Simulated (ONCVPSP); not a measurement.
# What one change does to a pseudopotential (berkelium (Bk), ONCV)

```
Element                 : berkelium
Generator               : ONCVPSP 4.0.1
Type                    : optimised norm-conserving Vanderbilt (ONCV)
Functional              : LDA (Perdew-Wang 92)
Relativity              : scalar-relativistic
Frozen core             : [Xe] 4f14 5d10
Valence charge          : 19
Reference configuration : 5f9 6s2 6p6 7s2
Partial waves           : 6s+7s: rc 2.15 bohr, ncon 3, nbas 7, qcut 7 1/bohr, 2 projectors; 6p: rc 1.80 bohr, ncon 3, nbas 7, qcut 5.3 1/bohr, 2 projectors, debl 3.3 Ha; d scattering state at 0.07 Ha: rc 2.25 bohr, ncon 4, nbas 7, qcut 4.4 1/bohr, 2 projectors, debl 2.3 Ha; 5f: rc 1.20 bohr, ncon 4, nbas 9, qcut 13.4 1/bohr, 2 projectors, debl 1.4 Ha
Local potential         : polynomial inside 1.00 bohr (lpopt 5, dvloc0 2 Ha)
Core correction         : polynomial model core, fcfact 0.75
```

In the d channel the program set the typed energies aside and used 0.050, 2.350 Ha.

Change: local potential polynomial inside 1.00 bohr (lpopt 3, dvloc0 -1 Ha).

Cutoffs: the cutoffs (Ha) at which the residual kinetic energy of the hardest occupied pseudo-wave falls to 1 and 0.1 mHa per electron; they do not see the model core or the augmentation charge, which bear on the density cutoff. Errors are all-electron minus pseudo energies relative to the spin-unpolarised reference configuration.

Q: Predict the effect on cutoff, ghosts and configuration errors.

A: The potential gets neither clearly harder nor softer (69 Ha and 79 Ha → 69 Ha and 79 Ha); the bound ghosts move from p, s to s; the lowest positive-energy flag moves from d at 72.5 eV to p at 9.6 eV; of the 4 tests that both files solve, the error grows in 1 and shrinks in 0 by more than 15 % and 0.3 meV (median size 9.7 → 10.9 meV); the range in which the p phases agree narrows (upper end at the end of the scan → 0.3). In the separable form a ghost depends on how the local part lies against the semilocal potential of the channel, so the choice of the local part can create or remove one.

| quantity | base | changed |
| --- | --- | --- |
| cutoff, loose | 69 Ha | 69 Ha |
| cutoff, tight | 79 Ha | 79 Ha |
| bound ghosts | s, p | s |
| GHOST(+) flags under 300 eV | d at 72.5 eV | p at 9.6 eV, d at 86.3 eV |
| error for 5f9 6s2 6p6 7s1, meV [ΔE 6.78 eV] | -5.1 | -5.2 |
| error for 5f9 6s2 6p6 7s0, meV [ΔE 19.22 eV] | -14 | -14 |
| error for 5f8 6s2 6p6 7s0, meV [ΔE 44.07 eV] | +5.8 | -7.9 |
| error for 5f9 6s2 6p5 7s2, meV [ΔE 28.80 eV] | -69 | -64 |
| s: phases at 2.18 bohr within 0.05 rad from the reference energy up to (Ha; the scan ends near 5) | to the end of the scan | to the end of the scan |
| p: phases at 1.83 bohr within 0.05 rad from the reference energy up to (Ha; the scan ends near 5) | to the end of the scan | 0.3 |
| d: phases at 2.28 bohr within 0.05 rad from the reference energy up to (Ha; the scan ends near 5) | 2.6 | 3.1 |
| f: phases at 1.22 bohr within 0.05 rad from the reference energy up to (Ha; the scan ends near 5) | to the end of the scan | to the end of the scan |
| rms error of d²Exc/dni dnj with the model core, mHa | 0.59 | 0.59 |

 A true bound ghost makes a file unfit for plane-wave use even where its test errors are small: the radial tests pick states by their node count and pass the ghost by.

Two timed runs behind this took 7.7 s of wall time each, on one thread (processor not recorded).
